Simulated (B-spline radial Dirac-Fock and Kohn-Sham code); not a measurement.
**Magnetic form factor of the 4f shell of Es⁴⁹⁺**

System: the Es⁴⁹⁺ ion, configuration [Kr] 4d10 4f4.

Input of the calculation (task.json; shells as n, l, electrons):

```json
{"items": [{
  "Z": 99,
  "q": 49,
  "cfg": [[1, 0, 2], [2, 0, 2], [2, 1, 6], [3, 0, 2], [3, 1, 6], [3, 2, 10], [4, 0, 2], [4, 1, 6], [4, 2, 10], [4, 3, 4]],
  "A": 252,
  "rrms": 5.8505,
  "do": ["scatter"],
  "s": [0.0, 0.05, 0.1, 0.15, 0.2, 0.25, 0.3, 0.35, 0.4, 0.45, 0.5, 0.6, 0.7, 0.8, 0.9, 1.0, 1.1, 1.2, 1.4, 1.6, 1.8, 2.0, 2.5, 3.0, 3.5, 4.0, 5.0, 6.0],
  "pz": [0, 0.1, 0.2, 0.3, 0.4, 0.5, 0.6, 0.8, 1.0, 1.2, 1.4, 1.6, 1.8, 2.0, 2.5, 3.0, 4.0, 5.0, 7.0, 10.0, 15.0, 20.0, 30.0, 40.0, 60.0, 100.0],
  "hv_scatter": [1000, 2000, 5000, 8047.8, 10000, 17479.3, 20000, 30000]
}]}
```

Run with: `python xray_run.py task.json out`

Calculated with a radial finite-basis atomic code, using relativistic Hartree-Fock (Dirac-Fock) wave functions, averaged over the configuration. ⟨j_K⟩ is the integral of the 4f radial density with the spherical Bessel function j_K(4πsr), s = sin θ/λ.

Hund's rules give S = 2, L = 6, J = 4 for 4f4, so g = 0.600, and the dipole approximation is F = ⟨j0⟩ + C₂⟨j2⟩ with C₂ = (2 − g)/g = 2.333.

| s (Å⁻¹) | ⟨j0⟩ | ⟨j2⟩ | ⟨j4⟩ | ⟨j6⟩ | F (dipole) |
| --- | --- | --- | --- | --- | --- |
| 0 | 1.0000 | 0.0000 | 0.0000 | 0.0000 | 1.0000 |
| 0.05 | 0.9985 | 0.0006 | 0.0000 | 0.0000 | 0.9999 |
| 0.1 | 0.9938 | 0.0025 | 0.0000 | 0.0000 | 0.9996 |
| 0.15 | 0.9862 | 0.0055 | 0.0000 | 0.0000 | 0.9990 |
| 0.2 | 0.9756 | 0.0097 | 0.0000 | 0.0000 | 0.9983 |
| 0.25 | 0.9621 | 0.0150 | 0.0001 | 0.0000 | 0.9972 |
| 0.3 | 0.9459 | 0.0214 | 0.0002 | 0.0000 | 0.9958 |
| 0.35 | 0.9270 | 0.0287 | 0.0003 | 0.0000 | 0.9941 |
| 0.4 | 0.9057 | 0.0370 | 0.0006 | 0.0000 | 0.9920 |
| 0.45 | 0.8821 | 0.0460 | 0.0009 | 0.0000 | 0.9894 |
| 0.5 | 0.8564 | 0.0556 | 0.0013 | 0.0000 | 0.9863 |
| 0.6 | 0.7996 | 0.0766 | 0.0026 | 0.0001 | 0.9783 |
| 0.7 | 0.7369 | 0.0989 | 0.0046 | 0.0001 | 0.9676 |
| 0.8 | 0.6702 | 0.1215 | 0.0074 | 0.0003 | 0.9537 |
| 0.9 | 0.6012 | 0.1437 | 0.0111 | 0.0005 | 0.9365 |
| 1 | 0.5318 | 0.1645 | 0.0157 | 0.0009 | 0.9155 |
| 1.1 | 0.4633 | 0.1832 | 0.0214 | 0.0015 | 0.8908 |
| 1.2 | 0.3972 | 0.1993 | 0.0279 | 0.0024 | 0.8623 |
| 1.4 | 0.2763 | 0.2224 | 0.0431 | 0.0050 | 0.7952 |
| 1.6 | 0.1750 | 0.2323 | 0.0599 | 0.0091 | 0.7169 |

Radial moments of the shell: ⟨r²⟩ = 0.08374, ⟨r⁴⟩ = 0.01106, ⟨r⁶⟩ = 0.002121 in powers of bohr.
